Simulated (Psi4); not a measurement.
F$_{2}$Sn, charge +1, doublet, at a GFN2-xTB geometry (such geometries of metal compounds can be far from the true shape) (a state made from the parent by changing its charge; the spin is typed, not shown lowest) (core potentials on Sn).

Psi4 was given this input:
```
memory 2 GB

molecule {
1 2
  Sn    0.00000000    0.00000000    0.00000000
  F    -0.00000000   -0.00000000   -2.20886483
  F     0.00000000    0.00000000    2.20886483
}

set basis def2-svp
set reference uks

energy('blyp')
print_variables()
```

**Question.** What does this run give for the <S^2>, nuclear repulsion energy, number of basis functions?

**Answer.** 
```yaml
"<S^2>": 0.756
nuclear_repulsion_energy: 104.5722 Eh
number_of_basis_functions: 54
```

These values belong to the state on which the SCF converged, which isn't shown to be the lowest.
